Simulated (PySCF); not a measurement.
# Ionisation energy of Cf⁶⁶⁺ by level of theory

Cf⁶⁶⁺ [Ar] 3d10 4s2 4p2 (3P) → Cf⁶⁷⁺ [Ar] 3d10 4s2 4p1 (2P), as a difference of total energies. Computed with PySCF 2.14 in an uncontracted even-tempered set (17 s from 11 bohr⁻², ratio 2.5; 14 p from 14 bohr⁻², ratio 2.5; 7 d from 26 bohr⁻², ratio 2.5; 4 f from 67 bohr⁻², ratio 2.7; 4 g from 100 bohr⁻², ratio 2.7), with the spin-free X2C one-electron Hamiltonian (Gaussian nucleus). Correlated levels: outer shells: [Ne] frozen; virtual orbitals above 40 to 60 times the deepest correlated orbital energy dropped. The calculations carry no spin-orbit coupling.

```tsv
method	ionisation energy (eV)
UHF	4788.8
LDA	4791.3
PBE	4790.6
PBE0	4790.5
r2SCAN	4790.9
BHandHLYP	4790.8
M06-L	4789.0
MP2 (outer shells)	4790.0
SCS-MP2 (outer shells)	4789.8
```

Spin-orbit coupling is strong in these open shells (close to jj coupling). The scalar numbers leave it out and a first-order estimate fails, so it can dominate the gap to the real levels.

Breit and QED terms and the two-electron picture change are absent.

For comparison: 5100 ± 40 eV (theoretical estimate listed by NIST; NIST Atomic Spectra Database, ionization energies).
